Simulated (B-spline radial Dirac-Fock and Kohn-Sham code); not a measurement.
## Magnetic form factor of the 4d shell of Mt⁶⁵⁺

System: meitnerium as Mt⁶⁵⁺, configuration [Kr] 4d8 (predicted ground configuration).

Input of the calculation (task.json; shells as n, l, electrons):

```json
{"items": [{
  "Z": 109,
  "q": 65,
  "cfg": [[1, 0, 2], [2, 0, 2], [2, 1, 6], [3, 0, 2], [3, 1, 6], [3, 2, 10], [4, 0, 2], [4, 1, 6], [4, 2, 8]],
  "A": 277,
  "rrms": 6.0196,
  "do": ["scatter"],
  "s": [0.0, 0.09, 0.11, 0.13, 0.16, 0.2, 0.24, 0.3, 0.36, 0.44, 0.54, 0.66, 0.8, 0.98, 1.19, 1.45, 1.77, 2.16, 2.63, 3.21, 3.92, 4.78, 5.83],
  "pz": [0, 0.1, 0.14, 0.18, 0.25, 0.34, 0.45, 0.61, 0.83, 1.1, 1.5, 2.1, 2.8, 3.8, 5.1, 6.9, 9.4, 13.0, 17.0, 23.0, 31.0],
  "hv_scatter": [1000, 8047.8, 17479.3, 20000, 30000, 100000, 200000, 1000000]
}]}
```

Launch: `python xray_run.py task.json out`

Calculated with a radial atomic solver, using configuration-average Dirac-Fock orbitals. ⟨j_K⟩ is the integral of the 4d radial density with the spherical Bessel function j_K(4πsr), s = sin θ/λ.

| s (Å⁻¹) | ⟨j0⟩ | ⟨j2⟩ | ⟨j4⟩ |
| --- | --- | --- | --- |
| 0 | 1.0000 | 0.0000 | 0.0000 |
| 0.09 | 0.9958 | 0.0017 | 0.0000 |
| 0.11 | 0.9938 | 0.0025 | 0.0000 |
| 0.13 | 0.9913 | 0.0035 | 0.0000 |
| 0.16 | 0.9869 | 0.0052 | 0.0000 |
| 0.2 | 0.9795 | 0.0082 | 0.0000 |
| 0.24 | 0.9706 | 0.0117 | 0.0000 |
| 0.3 | 0.9544 | 0.0181 | 0.0001 |
| 0.36 | 0.9350 | 0.0257 | 0.0002 |
| 0.44 | 0.9042 | 0.0376 | 0.0005 |
| 0.54 | 0.8589 | 0.0548 | 0.0012 |
| 0.66 | 0.7959 | 0.0782 | 0.0025 |
| 0.8 | 0.7133 | 0.1075 | 0.0051 |
| 0.98 | 0.5985 | 0.1455 | 0.0106 |
| 1.19 | 0.4625 | 0.1852 | 0.0205 |
| 1.45 | 0.3065 | 0.2204 | 0.0378 |

Radial moments of the shell: ⟨r²⟩ = 0.07010, ⟨r⁴⟩ = 0.007186, ⟨r⁶⟩ = 0.0009627 in powers of bohr.
